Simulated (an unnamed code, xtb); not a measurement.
**Relaxing a trial structure of CH5FSi2+**

The starting geometry of this gas-phase doublet has its atoms placed at random.

```xyz
9

C     0.4090    0.1909    1.2267
F    -1.7688    0.8689    0.9738
Si    0.4237   -0.6890   -1.0620
Si   -1.4809   -1.0226    0.3791
H     2.2115   -0.8104   -0.8655
H    -0.8864   -0.1527   -0.2252
H    -2.2088   -0.6945   -0.5502
H    -0.3397    0.9032   -2.0699
H     1.8844   -0.0999    0.8462
```

**Question.** Guess where an optimisation with r2SCAN-D4/def2-SVP ends from this start.

**Answer.** It ends as a structure with H6 bridging Si3 and Si4, given below by its coordinates. Distances that change by over a tenth: Si4–H6 (1.21 → 1.72 Å), Si4–H7 (1.23 → 1.47 Å). Contacts that close: C1–Si3 (2.45 → 1.85 Å), C1–Si4 (2.40 → 1.82 Å), C1–H9 (1.55 → 1.09 Å), F2–Si4 (2.00 → 1.59 Å), Si3–H5 (1.80 → 1.48 Å), Si3–H8 (2.03 → 1.48 Å).

The energy falls by 16.18 eV over 15 steps:

```tsv
step	E − E(last) (eV)
1	16.184
3	8.268
4	6.253
6	2.849
7	1.746
9	0.643
10	0.303
12	0.010
13	0.001
15	0.000
```

Final geometry (Å):

```csv
atom,x (Å),y (Å),z (Å)
C,0.5576,-0.1582,0.7674
F,-2.1559,0.9299,0.7807
Si,0.7021,-0.0323,-1.0722
Si,-1.2368,-0.3525,0.5637
H,1.1894,-1.2029,-1.8400
H,-0.9400,-0.2698,-1.1300
H,-1.9652,-1.6289,0.6429
H,0.8286,1.3220,-1.6608
H,1.2641,-0.1134,1.6014
```

From the same start GFN2-xTB ends elsewhere, at `F[SiH+][CH][SiH3]`.

From so rough a start the end depends on the optimiser's path, so another program may land elsewhere. No frequencies were run, so the end isn't proven a minimum. Open shells are spin-unrestricted. Run with the unnamed code, 3.9 min on 1 thread of Intel(R) Xeon(R) Platinum 8259CL CPU @ 2.50GHz (Skylake/Cascade Lake), with other jobs on the host.
